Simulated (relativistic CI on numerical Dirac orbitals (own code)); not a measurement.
**Radial parameters of Ds⁵¹⁺**

Calculated at this level of theory: Dirac-Coulomb-Breit CI, separate exchange-only KLI orbitals for each configuration, QED by a radiative potential, unscaled Slater integrals (own radial code, finite nucleus).

Slater integrals F^k, G^k are unscaled and averaged over j, outside the closed core [Ar] 3d10; ζ comes from projecting the Hamiltonian with its Breit term on Σ l·s of the shell.

- 4s2 4p6 4d10 4f13: ζ(4f) = 78840 cm⁻¹; <r>(4f) = 0.2465, <r^2>(4f) = 0.06927 (bohr units).
- 4s2 4p6 4d9 4f14: ζ(4d) = 378130 cm⁻¹; <r>(4d) = 0.2634, <r^2>(4d) = 0.0796 (bohr units).
- 4s2 4p6 4d10 4f12 5s: F^2(4f,4f) = 431180, F^4(4f,4f) = 282110, F^6(4f,4f) = 206650, ζ(4f) = 79812, G^3(4f,5s) = 63282 cm⁻¹; <r>(4f) = 0.2453, <r^2>(4f) = 0.06862, <r>(5s) = 0.4257, <r^2>(5s) = 0.2027 (bohr units).

Averages of the first 10 configurations, taken without configuration mixing, which lowers the lowest level and can move excited configurations by several eV; other configurations of the list can lie among them:

| Configuration | Parity | States | Average energy above the lowest level (eV) |
| --- | --- | --- | --- |
| 4s2 4p6 4d10 4f13 | odd | 14 | 14.8 |
| 4s2 4p6 4d9 4f14 | even | 10 | 556.6 |
| 4s2 4p6 4d10 4f12 5s | even | 182 | 438.9 |
| 4s2 4p6 4d10 4f11 5s2 | odd | 364 | 879.9 |
| 4s2 4p6 4d10 4f12 5p | odd | 546 | 720.3 |
| 4s2 4p5 4d10 4f14 | odd | 6 | 1225.4 |
| 4s2 4p6 4d10 4f11 5s 5p | even | 4368 | 1156.9 |
| 4s2 4p6 4d9 4f13 5s | odd | 280 | 976.5 |
| 4s2 4p6 4d10 4f12 5d | even | 910 | 997.9 |
| 4s2 4p6 4d9 4f12 5s2 | even | 910 | 1413.3 |

The calculation behind this took 2.6 s on one thread (processor not recorded).
